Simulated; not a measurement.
Cf3.375+, configuration [Xe] 4f14 5d10 5f9 6s(up 1, down 0.625) 6p6 (fractional occupations, a model configuration).

Method: scalar-relativistic Kohn-Sham, PBE, spin-polarised, spherical densities, finite nucleus; open shells are filled with parallel spins first (spin-orbit coupling, left out, can overturn this in heavy ions); Fermi nuclear charge, rms radius 5.84 fm (estimated from 0.836 A^(1/3) + 0.57 fm); computed with a radial shooting solver on a logarithmic mesh with Libxc functionals.

Energy parts (eV):
part                       energy
total                  -895534.33
kinetic                1082502.47
electron-nucleus      -2290704.25
Hartree                 327058.71
exchange-correlation    -14391.26

Orbitals (lengths in bohr, moments of r in powers of bohr; <r^-3> diverges for s and p1/2; r(max) is where P^2 peaks; r(90%) holds 90 % of the orbital's charge):
\begin{tabular}{lrrrrrr}
orbital & occ. & eigenvalue (eV) & r(max) & <r^-3> & <1/r> & r(90%) \\ \hline
1s up & 1 & -135521.9 & 0.007212 & - & 138.0 & 0.0231 \\
1s down & 1 & -135521.8 & 0.007212 & - & 138.0 & 0.0231 \\
2s up & 1 & -26003.33 & 0.04370 & - & 32.58 & 0.0815 \\
2s down & 1 & -26003.29 & 0.04370 & - & 32.58 & 0.0815 \\
2p up & 3 & -21103.61 & 0.03806 & 62450 & 26.21 & 0.0809 \\
2p down & 3 & -21103.57 & 0.03806 & 62450 & 26.21 & 0.0809 \\
3s up & 1 & -6723.255 & 0.1242 & - & 11.93 & 0.198 \\
3s down & 1 & -6722.555 & 0.1242 & - & 11.94 & 0.198 \\
3p up & 3 & -5382.642 & 0.1286 & 15530 & 10.16 & 0.210 \\
3p down & 3 & -5381.900 & 0.1286 & 15530 & 10.17 & 0.210 \\
3d up & 5 & -4328.597 & 0.1055 & 1622 & 9.355 & 0.198 \\
3d down & 5 & -4328.010 & 0.1055 & 1623 & 9.355 & 0.198 \\
4s up & 1 & -1800.491 & 0.2757 & - & 5.229 & 0.413 \\
4s down & 1 & -1800.032 & 0.2758 & - & 5.228 & 0.413 \\
4p up & 3 & -1363.537 & 0.2978 & 4224 & 4.521 & 0.453 \\
4p down & 3 & -1363.151 & 0.2978 & 4223 & 4.520 & 0.453 \\
4d up & 5 & -962.2540 & 0.3003 & 407.2 & 4.080 & 0.479 \\
4d down & 5 & -961.8217 & 0.3003 & 407.2 & 4.080 & 0.479 \\
4f up & 7 & -551.3955 & 0.2576 & 93.38 & 3.742 & 0.485 \\
4f down & 7 & -550.7158 & 0.2577 & 93.37 & 3.742 & 0.485 \\
5s up & 1 & -438.1368 & 0.5639 & - & 2.405 & 0.831 \\
5s down & 1 & -436.0059 & 0.5632 & - & 2.411 & 0.829 \\
5p up & 3 & -299.2501 & 0.6300 & 1068 & 2.052 & 0.947 \\
5p down & 3 & -296.5168 & 0.6289 & 1075 & 2.059 & 0.945 \\
5d up & 5 & -163.5246 & 0.7040 & 86.11 & 1.722 & 1.12 \\
5d down & 5 & -160.2791 & 0.7022 & 86.87 & 1.728 & 1.12 \\
5f up & 7 & -39.8788 & 0.8638 & 10.54 & 1.194 & 1.73 \\
5f down & 2 & -36.5980 & 0.8617 & 10.38 & 1.182 & 1.78 \\
6s up & 1 & -91.3905 & 1.179 & - & 1.038 & 1.81 \\
6s down & 0.625 & -88.2976 & 1.182 & - & 1.028 & 1.83 \\
6p up & 3 & -57.5134 & 1.413 & 179.2 & 0.8224 & 2.25 \\
6p down & 3 & -55.2692 & 1.426 & 170.7 & 0.8078 & 2.29 \\
\end{tabular}

The highest occupied level is 5f down at -36.598 eV. The electron density at the nucleus is 1.149e+07 e/bohr^3 (large components only). Summed over all electrons, <r^2> = 47.66 bohr^2, which gives a Langevin (diamagnetic) susceptibility term of -37.8 x 10^-6 cm^3/mol.

Cost: the run behind this took 0.33 s of wall time on one thread (processor not recorded).
